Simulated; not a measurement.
Kinetic energies: the exact non-interacting value of the Kohn-Sham orbitals and orbital-free approximations, as 100 (|E| - |E exact|)/|E exact|, negative where the magnitude is too small. Species: No2+ [Rn] 5f14; Sb [Kr] 4d10 5s2 5p3; Ba [Xe] 6s2; Br2+ [Ar] 3d10 4s2 4p3. Calculated with a radial shooting solver on a logarithmic mesh with Libxc functionals: non-relativistic Kohn-Sham, PBE, spin-polarised, spherical densities, point nucleus. Every spin shell is full or empty, so the densities are truly spherical. Functionals are evaluated on that one density, not self-consistently.

functional          No2+       Sb       Ba     Br2+
exact (hartree)  32788.0  6313.03  7883.04  2571.12
Thomas-Fermi       -4.26    -5.26    -5.15    -5.95
von Weizsacker    -67.39   -58.72   -59.95   -53.15
TF + vW           +28.35   +36.03   +34.90   +40.90
TF + vW/5          +2.27    +3.00    +2.86    +3.42
LC94               +0.04    +0.07    +0.04    +0.02
Thakkar            -0.84    -0.57    -0.64    -0.49
Pearson            -0.76    -0.91    -0.92    -1.10
LKT               +14.53   +19.04   +18.34   +22.06
Ernzerhof          -0.45    -0.40    -0.44    -0.39

Cost: 4 timed runs behind this took 0.16 to 0.3 s of wall time each, on one thread (processor not recorded).
